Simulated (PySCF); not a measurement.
Bonds: B1-C2, B1-C6, B1-N10, N10-C11, N10-C12. C2 carries H3, H4, H5; C6 carries H7, H8, H9; C11 carries H13, H14, H15; C12 carries H16, H17, H18.

Geometry: PBE0-D3(BJ)/def2-SVP; GIAO shifts from PySCF 2.14.0 with density-fitted response routines, gas phase, non-relativistic, averaged over equivalent atoms.

At PBE0/pcSseg-1 (162 basis functions, 24 s wall time on 1 thread of an Arm Neoverse V1, shared host):
```csv
atoms,δ (ppm)
B1,45.1
C11/C12,40.1
C2/C6,6.5
H13/H14/H15/H16/H17/H18,2.66
H3/H4/H5/H7/H8/H9,0.43
N10,118.9
```

References, each an isolated molecule treated in the same way: 11B (σ = 100.73 ppm) vs BF3·OEt2; 13C (σ = 184.41 ppm) and 1H (σ = 31.27 ppm) vs TMS; NH3 for 15N (σ = 265.67 ppm).

Question: What do these become at B3LYP/pcSseg-1?

Answer: 
```csv
atoms,δ at B3LYP/pcSseg-1,change
B1,46.1,+1.0
C11/C12,40.5,+0.4
C2/C6,6.4,-0.1
H13/H14/H15/H16/H17/H18,2.67,+0.01
H3/H4/H5/H7/H8/H9,0.42,-0.01
N10,123.5,+4.6
```

References, each an isolated molecule treated in the same way: 11B (σref 97.83) vs BF3·OEt2; 13C (σref 179.24), 1H (σref 31.38) against TMS; 15N (σref 263.54) vs NH3.

The largest change is at N10 (nitrogen bonded to 2 C, B). Cost: 162 basis functions, 16 s wall time on 1 thread of an Arm Neoverse V1, shared host.

A carbon bonded to boron is broadened by the quadrupolar boron nucleus and is often missing from a measured spectrum. Experimental scales use liquid or dissolved standards, which lie at an offset from isolated NH3 (liquid NH3: subtract about 20 ppm).
